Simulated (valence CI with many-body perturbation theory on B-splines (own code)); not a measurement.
# E1 transitions of Bk XCII

Method: configuration interaction combined with many-body perturbation theory (CI+MBPT): four valence electrons over a frozen Dirac-Fock core [He], radial functions for each j: 11 s, 11 p, 10 d, 8 f, 5 g, 2 h, with the one-electron correlation potential Σ1, the two-electron term Σ2, the three-electron term Σ3, Breit, model QED; selected CI, second order for the rest, scaled by the run's own slope (own B-spline code, finite nucleus).

No measured spectrum was set against this ion. As an estimate, large intervals hold to a few tenths of a per cent, small ones and those within an open d or f shell to about a per cent. Among the levels kept, up to 990 cm⁻¹ of a level comes from second order outside the variational space, and about a tenth of that is noise between levels of different J, which matters for small intervals.

Lines 51 to 100 of 583 in falling wavelength, among levels below 240120 × 10³ cm⁻¹, chosen from the strongest by gf and those to the six lowest levels. Wavelengths and rates use the calculated energies. Electric multipoles are in the length gauge, E1 and E2 with the static RPA response of the core. Weak lines are less certain than strong ones. Lines between different terms over intervals too small for the method are left out, as are lines whose strength nearly cancels. Where a level lies close to another of its J and parity, the split of strength between their lines is uncertain. The highest levels of a list are the least certain.

Levels are named by their leading jj configuration (3d3/2^4 stands for four electrons in 3d with j = 3/2), which in mixed levels can hold well under half, so a name can repeat and another be missing. Letters in brackets count levels of one name in rising energy.

| λ vac (Å) | Upper | Lower | A (s⁻¹) | S (a.u.) with core polarisation | S without |
| --- | --- | --- | --- | --- | --- |
| 25.85 | (2s 2p1/2 2p3/2 3d5/2) J=1 [b] | (2s 2p1/2 2p3/2 3p3/2) J=1 [b] | 2.48e+11 | 6.35e-03 | 6.35e-03 |
| 25.85 | (2s 2p1/2 2p3/2 3d5/2) J=2 [a] | (2s 2p1/2 2p3/2 3p3/2) J=1 [a] | 3.21e+11 | 1.37e-02 | 1.37e-02 |
| 25.68 | (2s^2 2p3/2 3d5/2) J=2 | (2s^2 2p3/2 3p3/2) J=1 | 2.36e+11 | 9.88e-03 | 9.88e-03 |
| 25.66 | (2s 2p1/2 2p3/2 3d5/2) J=2 [b] | (2s 2p1/2 2p3/2 3p3/2) J=2 [b] | 2.16e+11 | 8.99e-03 | 8.99e-03 |
| 25.60 | (2s 2p1/2^2 2p3/2) J=2 | (2s^2 2p1/2 2p3/2) J=1 | 3.59e+10 | 1.49e-03 | 1.49e-03 |
| 25.55 | (2s 2p1/2 2p3/2 3d5/2) J=3 [c] | (2s 2p1/2 2p3/2 3p3/2) J=2 [c] | 4.11e+11 | 2.37e-02 | 2.37e-02 |
| 25.50 | (2s 2p1/2 2p3/2 3d5/2) J=4 [c] | (2s 2p1/2 2p3/2 3p3/2) J=3 [c] | 2.78e+11 | 2.05e-02 | 2.05e-02 |
| 24.85 | (2s 2p1/2 2p3/2 3d5/2) J=3 [a] | (2s 2p1/2 2p3/2 3p3/2) J=3 [a] | 1.01e+11 | 5.34e-03 | 5.34e-03 |
| 24.77 | (2s 2p1/2 2p3/2 3d5/2) J=4 [b] | (2s 2p1/2 2p3/2 3p3/2) J=4 | 1.40e+11 | 9.46e-03 | 9.46e-03 |
| 24.59 | (2p1/2^2 2p3/2 3d5/2) J=3 | (2p1/2^2 2p3/2 3p3/2) J=3 | 9.10e+10 | 4.67e-03 | 4.67e-03 |
| 24.35 | (2s 2p1/2 2p3/2 3d5/2) J=1 [a] | (2s 2p1/2 2p3/2 3p3/2) J=1 [a] | 2.61e+11 | 5.59e-03 | 5.59e-03 |
| 24.20 | (2s^2 2p3/2 3d5/2) J=3 | (2s^2 2p3/2 3p3/2) J=3 | 1.37e+11 | 6.71e-03 | 6.71e-03 |
| 24.12 | (2p1/2^2 2p3/2 3d5/2) J=1 | (2p1/2^2 2p3/2 3p3/2) J=1 | 3.53e+11 | 7.33e-03 | 7.34e-03 |
| 22.03 | (2s 2p1/2 2p3/2^2) J=1 [a] | (2s^2 2p3/2^2) J=2 | 5.84e+10 | 9.24e-04 | 9.25e-04 |
| 21.91 | (2s 2p1/2 2p3/2^2) J=2 [b] | (2s^2 2p3/2^2) J=2 | 4.31e+10 | 1.12e-03 | 1.12e-03 |
| 21.34 | (2p1/2^2 2p3/2 3d3/2) J=3 | (2s 2p1/2 2p3/2 3d3/2) J=4 | 1.32e+11 | 4.43e-03 | 4.44e-03 |
| 20.82 | (2p1/2^2 2p3/2 3d5/2) J=4 | (2s 2p1/2 2p3/2 3d5/2) J=5 | 1.14e+11 | 4.56e-03 | 4.56e-03 |
| 20.69 | (2s 2p1/2^2 2p3/2) J=1 | (2s^2 2p1/2 2p3/2) J=2 | 1.10e+11 | 1.45e-03 | 1.45e-03 |
| 20.18 | (2s 2p1/2^2 2p3/2) J=1 | (2s^2 2p1/2 2p3/2) J=1 | 2.36e+10 | 2.87e-04 | 2.87e-04 |
| 18.40 | (2s^2 2p1/2 4d3/2) J=1 | (2s^2 2p1/2 4p1/2) J=0 | 3.19e+12 | 2.94e-02 | 2.94e-02 |
| 18.18 | (2s 2p1/2^2 4d3/2) J=1 | (2s 2p1/2^2 4p1/2) J=1 | 1.72e+12 | 1.53e-02 | 1.53e-02 |
| 18.13 | (2s 2p1/2^2 4d3/2) J=1 | (2s 2p1/2^2 4p1/2) J=0 | 3.40e+12 | 3.00e-02 | 3.00e-02 |
| 18.13 | (2s 2p1/2^2 4d3/2) J=2 | (2s 2p1/2^2 4p1/2) J=1 | 5.00e+12 | 7.36e-02 | 7.36e-02 |
| 18.12 | (2s^2 2p1/2 4d3/2) J=2 | (2s^2 2p1/2 4p1/2) J=1 | 4.27e+12 | 6.27e-02 | 6.27e-02 |
| 18.04 | (2s^2 2p1/2 4d3/2) J=2 | (2s^2 2p3/2 3p3/2) J=1 | 8.98e+11 | 1.30e-02 | 1.30e-02 |
| 17.93 | (2s 2p1/2^2 4p3/2) J=1 | (2s 2p1/2^2 4s) J=0 | 4.10e+12 | 3.50e-02 | 3.50e-02 |
| 17.81 | (2s^2 2p1/2 4d3/2) J=1 | (2s^2 2p1/2 4p1/2) J=1 | 1.49e+12 | 1.25e-02 | 1.25e-02 |
| 17.63 | (2s^2 2p1/2 4p3/2) J=1 | (2s^2 2p1/2 4s) J=1 | 2.16e+12 | 1.76e-02 | 1.76e-02 |
| 17.61 | (2s^2 2p1/2 4p3/2) J=2 | (2s^2 2p1/2 4s) J=1 | 6.43e+12 | 8.67e-02 | 8.67e-02 |
| 17.57 | (2s^2 2p1/2 4p3/2) J=1 | (2s^2 2p1/2 4s) J=0 | 4.29e+12 | 3.45e-02 | 3.45e-02 |
| 17.57 | (2s 2p1/2^2 4p3/2) J=2 | (2s 2p1/2^2 4s) J=1 | 6.39e+12 | 8.54e-02 | 8.54e-02 |
| 17.49 | (2s 2p1/2^2 4p3/2) J=1 | (2s 2p1/2^2 4s) J=1 | 2.22e+12 | 1.76e-02 | 1.76e-02 |
| 7.818 | (2s 2p1/2 2p3/2 3p3/2) J=3 [b] | (2s 2p1/2 2p3/2 3s) J=2 [c] | 1.66e+12 | 2.74e-03 | 2.74e-03 |
| 7.792 | (2s 2p1/2 2p3/2 3p3/2) J=1 [b] | (2s 2p1/2 2p3/2 3s) J=2 [c] | 2.09e+12 | 1.46e-03 | 1.46e-03 |
| 7.735 | (2s 2p1/2 2p3/2 3d3/2) J=3 [b] | (2s 2p1/2 2p3/2 3p1/2) J=2 [b] | 7.94e+12 | 1.27e-02 | 1.27e-02 |
| 7.730 | (2s 2p1/2 2p3/2 3d3/2) J=2 [d] | (2s 2p1/2 2p3/2 3p1/2) J=1 [c] | 1.03e+13 | 1.18e-02 | 1.18e-02 |
| 7.714 | (2s 2p1/2 2p3/2 3d3/2) J=1 [d] | (2s 2p1/2 2p3/2 3p1/2) J=1 [c] | 8.10e+12 | 5.51e-03 | 5.51e-03 |
| 7.708 | (2s^2 2p1/2 3d3/2) J=1 | (2s^2 2p1/2 3p1/2) J=0 | 1.02e+13 | 6.90e-03 | 6.91e-03 |
| 7.684 | (2s 2p1/2 2p3/2 3d3/2) J=2 [b] | (2s 2p1/2 2p3/2 3p1/2) J=2 [b] | 1.04e+13 | 1.16e-02 | 1.16e-02 |
| 7.653 | (2s 2p1/2 2p3/2 3d3/2) J=0 [b] | (2s 2p1/2 2p3/2 3p1/2) J=1 [c] | 1.03e+13 | 2.27e-03 | 2.27e-03 |
| 7.614 | (2s 2p1/2 2p3/2 3d3/2) J=1 [b] | (2s 2p1/2 2p3/2 3p1/2) J=2 [b] | 1.32e+13 | 8.63e-03 | 8.63e-03 |
| 7.590 | (2s 2p1/2 2p3/2 3d3/2) J=3 [a] | (2s 2p1/2 2p3/2 3p1/2) J=3 | 1.54e+12 | 2.33e-03 | 2.33e-03 |
| 7.564 | (2s^2 2p1/2 4f7/2) J=3 | (2p1/2^2 2p3/2 3s) J=2 | 1.65e+12 | 2.47e-03 | 2.47e-03 |
| 7.543 | (2s 2p1/2 2p3/2 3p3/2) J=2 [a] | (2s 2p1/2 2p3/2 3s) J=2 [b] | 3.56e+12 | 3.77e-03 | 3.77e-03 |
| 7.539 | (2s^2 2p3/2 3d3/2) J=2 | (2s^2 2p3/2 3p1/2) J=1 | 8.19e+12 | 8.66e-03 | 8.66e-03 |
| 7.538 | (2s^2 2p3/2 3d3/2) J=2 | (2s^2 2p3/2 3p1/2) J=2 | 8.06e+12 | 8.52e-03 | 8.52e-03 |
| 7.531 | (2p1/2^2 2p3/2 3d3/2) J=2 | (2p1/2^2 2p3/2 3p1/2) J=1 | 8.39e+12 | 8.85e-03 | 8.85e-03 |
| 7.527 | (2p1/2^2 2p3/2 3d3/2) J=2 | (2p1/2^2 2p3/2 3p1/2) J=2 | 8.23e+12 | 8.67e-03 | 8.67e-03 |
| 7.522 | (2s 2p1/2^2 3d3/2) J=1 | (2s 2p1/2^2 3p1/2) J=0 | 1.13e+13 | 7.09e-03 | 7.09e-03 |
| 7.505 | (2s 2p1/2^2 3d3/2) J=1 | (2s 2p1/2^2 3p1/2) J=1 | 5.78e+12 | 3.62e-03 | 3.62e-03 |

Run time: the run behind this needed 98 s of wall time on one thread of Arm Neoverse V1. The host was shared with other jobs, which can slow a run.
